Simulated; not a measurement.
Start from `C=C[CH2][InH][Cl]` and change one atom or group to get `C=CCN`.

PBE0-D4/def2-TZVP geometries, multiplicity 1. Each molecule was computed in one conformer, which needn't be the lowest.

Elements past krypton have def2 core potentials.

| property | `C=C[CH2][InH][Cl]` |
| --- | --- |
| HOMO energy (PBE0/def2-TZVPP) / eV | -6.91 |
| size of the dipole moment (ωB97M-V/def2-TZVPP) / D | 3.11 |
| size of the dipole moment (B3LYP/def2-TZVPP) / D | 3.12 |
| ideal-gas entropy at 298 K and 1 bar (rigid rotor, harmonic PBE0-D4/def2-TZVP) / J/(mol·K) | 385 |
| HOMO energy (ωB97M-V/def2-TZVPP) / eV | -8.98 |
| HOMO energy (PBE/def2-TZVPP) / eV | -5.91 |

Problem. What does the change do to each property? (An estimate is asked.)

Solution. The program gave:
| property | `C=CCN` | shift |
| --- | --- | --- |
| HOMO energy (PBE0/def2-TZVPP) / eV | -6.87 | 0.04 |
| size of the dipole moment (ωB97M-V/def2-TZVPP) / D | 1.41 | -1.70 |
| size of the dipole moment (B3LYP/def2-TZVPP) / D | 1.40 | -1.72 |
| ideal-gas entropy at 298 K and 1 bar (rigid rotor, harmonic PBE0-D4/def2-TZVP) / J/(mol·K) | 297 | -88 |
| HOMO energy (ωB97M-V/def2-TZVPP) / eV | -9.28 | -0.30 |
| HOMO energy (PBE/def2-TZVPP) / eV | -5.38 | 0.53 |

Dipoles are sizes alone; their direction can turn. Modes under 60 cm⁻¹, often nearly free rotors, make the harmonic entropy too high.

B3LYP here is the variant with VWN-RPA as its local correlation; programs differ in this.

Wall times of runs on species here (11 atoms): PBE0-D4/def2-TZVPP single point (2 runs), 1.9 to 4.5 s each; B97M-V/def2-TZVPP single point (2 runs), 6 to 13 s each; PBE0-D4/def2-TZVP relaxation (2 runs), 14 s to 2.8 min each; PBE0-D4/def2-TZVP vibrational analysis (2 runs), 86 s to 4 min each. They ran on 2 to 4 threads of Arm Neoverse V1 (where recorded). Some hosts were shared with other jobs. The program was a development build.
